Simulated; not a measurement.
The same ligand exchange along the group O, S, Te.

Program: an electronic-structure code. Geometries: PBE0-D4/def2-TZVP. ΔE: electronic, gas phase. CCSD(T)/CBS is the MP2 limit (def2-TZVPP, def2-QZVPP) plus CCSD(T) − MP2 in def2-TZVPP, frozen cores. This one scheme is used for every species. Functionals use def2-TZVPP. B3LYP here is the variant with VWN-RPA as its local correlation; programs differ in this. Elements past krypton have def2 core potentials. For Te outer-core shells are correlated without core-valence functions, which leaves a few kJ/mol of doubt a bond. One conformer a species, not always the lowest.

```
                                                                      reaction  CCSD(T)/CBS(def2) (kcal/mol)
  `[CH3][AlH][O][SiH3]` + `C=C[SiH2]N` → `C=C[SiH2]N[SiH3]` + `[CH3][AlH][OH]`                          11.9
  `[CH3][AlH][S][SiH3]` + `C=C[SiH2]N` → `C=C[SiH2]N[SiH3]` + `[CH3][AlH][SH]`                             ?
`[CH3][AlH][Te][SiH3]` + `C=C[SiH2]N` → `C=C[SiH2]N[SiH3]` + `[CH3][AlH][TeH]`                           1.8
```

(1) Fill in the missing values. (Estimate.)

Largest T1 diagnostic: 0.011, for `[CH3][AlH][OH]`.

Answers

(1) The calculation gave: `[CH3][AlH][S][SiH3]` + `C=C[SiH2]N` → `C=C[SiH2]N[SiH3]` + `[CH3][AlH][SH]`: +1.0 kcal/mol.

Wall-clock times of runs on species here (8 to 14 atoms): PBE0-D4/def2-TZVPP single point (8 runs), 3.1 to 6.5 s each; PBE0-D4/def2-TZVP vibrational analysis (6 runs), 98 s to 5.3 min each. They ran on 2 to 4 threads of various Arm Neoverse and Intel Xeon processors (where recorded). Some hosts were shared with other jobs. The program was a development build.
